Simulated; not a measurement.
Reaction (substitution at a C–B bond): `CBC#CCC` + H–F → `CCC#CF` + `BC`

Isolated molecules relaxed with PBE0-D4/def2-TZVP; ΔE leaves out vibrations. CBS: MP2 limit from def2 TZ/QZ plus the TZ coupled-cluster correction, frozen cores. This one scheme is used for every species. Functionals use def2-TZVPP.

`CBC#CCC`:

```xyz
15

C     1.498   -2.245    1.430
B     0.694   -0.997    1.909
C     0.041   -0.029    0.962
C    -0.487    0.754    0.199
C    -1.110    1.676   -0.729
C    -0.895    1.313   -2.195
H     2.493   -2.251    1.892
H     1.604   -2.341    0.350
H     1.009   -3.149    1.817
H     0.578   -0.796    3.087
H    -0.724    2.681   -0.525
H    -2.181    1.721   -0.501
H    -1.304    0.326   -2.414
H    -1.385    2.041   -2.844
H     0.169    1.297   -2.437
```

H–F:

Z-matrix (Å, degrees):
```
F
H 1 0.920
```

`CCC#CF`:

Cartesian coordinates in Å:
```
C 1.178 0.601 0.216
C -0.346 0.564 0.291
C -0.911 -0.660 -0.261
C -1.349 -1.673 -0.719
F -1.825 -2.753 -1.207
H 1.614 -0.231 0.772
H 1.517 0.530 -0.818
H 1.557 1.534 0.640
H -0.670 0.667 1.332
H -0.765 1.422 -0.245
```

`BC`:

Cartesian coordinates in Å:
```
B 0.490 0.727 0.067
C -0.310 -0.590 -0.083
H 1.087 0.973 1.077
H 0.474 1.559 -0.796
H 0.049 -1.424 0.523
H -1.305 -0.332 0.323
H -0.485 -0.913 -1.111
```

Problem. Is it downhill or uphill in electronic energy at CCSD(T)/CBS, and by how much? (An estimate is asked.)

Solution. The program gave: Uphill: ΔE = +215.3 kJ/mol.

Problem. What do these levels give: ωB97X-V, ωB97M-V, PBE, PBE0, SCS-MP2/def2-TZVPP, CCSD/CBS(def2)? (Estimate.)

Solution. The program gave: ωB97X-V 193.1, ωB97M-V 199.8, PBE 198.1, PBE0 200.2, SCS-MP2/def2-TZVPP 210.2, CCSD/CBS(def2) 212.0 kJ/mol.

Largest T1 diagnostic among the species: 0.012.

In def2-TZVPP, CCSD(T) changes the Hartree–Fock value by +17.3 kJ/mol (the triples alone add +3.3 kJ/mol) and MP2 changes it by +29.0 kJ/mol. The D4 term adds +6.3 kJ/mol with B3LYP and +3.7 kJ/mol with PBE0; it sums over pairs of atoms, weighted by their polarisabilities, and B3LYP, whose exchange is more repulsive, gets the larger term.

B3LYP here is the variant with VWN-RPA as its local correlation; programs differ in this.

Wall-clock times of runs on species here (2 to 15 atoms): PBE0-D4/def2-TZVPP single point (4 runs), 0.15 to 17 s each on 2 to 4 threads; B97M-V/def2-TZVPP single point (3 runs), 0.45 to 14 s each on 2 threads; wB97X-V/def2-TZVPP single point (4 runs), 0.4 to 38 s each on 2 to 4 threads; PBE0-D4/def2-TZVP relaxation (4 runs), 0.76 s to 1.7 min each on 2 to 4 threads; PBE0-D4/def2-TZVP vibrational analysis (3 runs), 1.2 s to 3.1 min each on 2 threads; CCSD(T)/def2-TZVPP single point (4 runs), 0.25 s to 20 min each on 2 to 4 threads. They ran on Arm Neoverse V1 or Intel Xeon at 2.5 GHz (where recorded). Some hosts were shared, and the program was a development build.
